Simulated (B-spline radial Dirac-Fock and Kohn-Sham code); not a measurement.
**How the binding energies of Np¹⁸⁺ add up**

System: neptunium as Np¹⁸⁺ in the configuration [Xe] 4f14 5d7; nuclear rms radius 5.7436 fm (A = 237).

Calculated with a radial atomic solver, using Dirac-Fock (average of configuration) total-energy differences with a finite nucleus, the Breit interaction including its frequency dependence, and self-energy and vacuum-polarisation corrections. Electron correlation is not included. Energies are counted from the vacuum level. Not every subshell is listed.

All terms are in eV, carry their sign (relaxation lowers the binding energy) and add up to the binding energy; ⟨r⟩ is the mean radius of the orbital in the initial state.

| subshell | −ε (Koopmans) | relaxation | Breit | QED | binding energy | ⟨r⟩ (bohr) |
| --- | --- | --- | --- | --- | --- | --- |
| 1s | 119906.8 | -96.37 | -498.41 | -266.12 | 119045.9 | 0.013 |
| 2s | 22973.7 | -54.23 | -62.24 | -44.33 | 22812.9 | 0.056 |
| 2p1/2 | 22147.8 | -60.09 | -102.94 | -3.69 | 21981.0 | 0.045 |
| 2p3/2 | 18103.9 | -53.85 | -54.58 | -5.83 | 17989.7 | 0.055 |
| 3s | 6174.7 | -27.27 | -12.44 | -10.45 | 6124.5 | 0.145 |
| 3p1/2 | 5799.9 | -28.86 | -20.93 | -1.19 | 5748.9 | 0.136 |
| 3p3/2 | 4855.5 | -25.49 | -10.37 | -1.58 | 4818.1 | 0.154 |
| 3d5/2 | 4077.5 | -28.07 | -6.09 | 0.25 | 4043.6 | 0.139 |
| 4s | 1892.1 | -9.11 | -2.96 | -2.80 | 1877.3 | 0.314 |
| 4p1/2 | 1721.4 | -9.27 | -5.03 | -0.26 | 1706.9 | 0.312 |
| 4p3/2 | 1469.8 | -7.67 | -2.18 | -0.37 | 1459.6 | 0.347 |
| 4d5/2 | 1150.6 | -7.58 | -0.89 | 0.09 | 1142.2 | 0.354 |
| 4f5/2 | 791.7 | -8.33 | -0.13 | 0.19 | 783.5 | 0.341 |
| 4f7/2 | 779.6 | -8.08 | 0.20 | 0.14 | 771.9 | 0.346 |
| 5s | 694.3 | -1.52 | -0.77 | -0.74 | 691.3 | 0.643 |
| 5p1/2 | 622.5 | -1.46 | -1.23 | -0.06 | 619.7 | 0.663 |
| 5p3/2 | 557.6 | -1.11 | -0.51 | -0.09 | 555.9 | 0.726 |
| 5d | 443.2 | -0.90 | -0.21 | 0.04 | 442.1 | 0.800 |

For the deepest level, K (1s), the Breit terms make up -0.419 % of the binding energy, QED -0.224 % and orbital relaxation -0.081 %.

Going to the tabulated ground configuration of the next ion removes an electron from O4,5 (5d), computed at 442.1 eV. NIST lists 438 ± 3 eV as the ionisation energy of this species (theoretical), -4.11 eV from the computed value. Where a p, d or f shell is open in either ion the computed value averages over both j values and all terms, while the table refers to the lowest levels; that difference holds spin-orbit splitting (largest in heavy or highly charged ions), term energies where several electrons share open shells, and correlation, and it can reach 10 % or more.
